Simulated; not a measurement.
A set of 12 reactions (hydrolysis), with CCSD(T)/CBS values in kJ/mol:

```csv
reaction,ΔE
`C=C=C(F)Cl` + H₂O → `C=C=C(O)F` + HCl,-5.4
`Cc1ccc(F)cc1` + H₂O → `Cc1ccc(O)cc1` + H–F,-10.6
`[CH3][Sc]([CH3])[NH2]` + H₂O → `[CH3][Sc]([CH3])[OH]` + NH₃,-74.1
`CCC[SiH2]O` + H₂O → `OC[SiH2]O` + `CC`,68.5
`C#CC(C)(N)S` + H₂O → `CC(N)(O)S` + `C#C`,29.1
`[F][Cd][Br]` + H₂O → `[OH][Cd][F]` + HBr,143.2
`C[O][In]([F])[F]` + H₂O → `[OH][In]([F])[F]` + CH₃OH,-3.5
`N[SiH](O)S[SiH3]` + H₂O → `N[SiH](O)O` + `[SiH3]S`,-37.6
`[NH2][Al]([NH2])[SH]` + H₂O → `[NH2][Al]([NH2])[OH]` + H₂S,-18.5
`C#CC=O` + H₂O → `O=CO` + `C#C`,-42.4
`C/N=C\B1C[SiH2]1` + H₂O → `C/N=C/O` + `B1C[SiH2]1`,17.5
`CC(C)(C)C(N)=O` + H₂O → `CC(C)(C)C(=O)O` + NH₃,-3.5
```

Calculated with an electronic-structure code (gas phase, PBE0-D4/def2-TZVP geometries, no zero-point term in ΔE). CBS: MP2 limit from def2 TZ/QZ plus the TZ coupled-cluster correction, frozen cores. This one scheme is used for every species. Double bonds are as drawn, so ΔE can hold a change between cis and trans. Functionals use def2-TZVPP. B3LYP here is the variant with VWN-RPA as its local correlation; programs differ in this. Elements past krypton have def2 core potentials. For Br, Cd, In, Sc outer-core shells are correlated without core-valence functions, which leaves a few kJ/mol of doubt a bond. Scalar relativity is left out up to krypton. Each species was taken in one conformer, which may not be the lowest.

(1) Give the mean, mean absolute and largest difference (level minus CCSD(T)/CBS, kJ/mol) for: PBE-D4, PBE0-D4, B3LYP-D4, ωB97X-V, ωB97M-V, B2PLYP, PBE0, B3LYP, HF/def2-TZVPP, MP2/def2-TZVPP, SCS-MP2/def2-TZVPP, CCSD/def2-TZVPP, MP2/CBS(def2), CCSD/CBS(def2). (An estimate is asked.)

The largest T1 diagnostic in the set is 0.018, for `[OH][In]([F])[F]` (customary mark 0.02).

CCSD(T)/CBS is a level of theory with its own doubt, and the functionals carry their triple-zeta basis error, so these figures describe this set and don't rank the functionals.

Results:

(1) Computed: 
```
             level   mean  mean absolute  largest
            PBE-D4   -2.2            5.8    -14.4
           PBE0-D4   -1.3            4.4     -9.2
          B3LYP-D4   -4.2            5.0    -13.4
           ωB97X-V   -6.4            7.3    -15.2
           ωB97M-V   -5.0            5.9    -12.5
            B2PLYP   -6.6            7.3    -14.0
              PBE0   -3.9            5.4    -14.7
             B3LYP   -8.8           10.1    -23.4
     HF/def2-TZVPP  -10.4           16.7     26.9
    MP2/def2-TZVPP   -0.7            3.0      9.8
SCS-MP2/def2-TZVPP   -3.8            4.4     -9.7
   CCSD/def2-TZVPP   -4.7            5.1    -10.1
     MP2/CBS(def2)    3.1            4.2     11.8
    CCSD/CBS(def2)   -0.9            1.9      4.3
```

Wall times of runs on species here (2 to 18 atoms): PBE-D4/def2-TZVPP single point (35 runs), 0.2 to 10 s each on 2 to 4 threads, plus one NVIDIA H100 GPU for 4 of the runs; B97M-V/def2-TZVPP single point (31 runs), 0.45 to 13 s each on 2 to 4 threads, plus one NVIDIA H100 GPU for 4 of the runs; wB97M-V/def2-TZVPP single point (35 runs), 0.55 to 16 s each on 2 to 4 threads, plus one NVIDIA H100 GPU for 4 of the runs; PBE0-D4/def2-TZVP vibrational analysis (29 runs), 0.8 s to 3.9 min each on 2 to 4 threads, plus one NVIDIA H100 GPU for 2 of the runs. They ran on various AMD EPYC, Arm Neoverse and Intel Xeon processors (where recorded). Some hosts and some GPUs were shared with other jobs. The program was a development build.
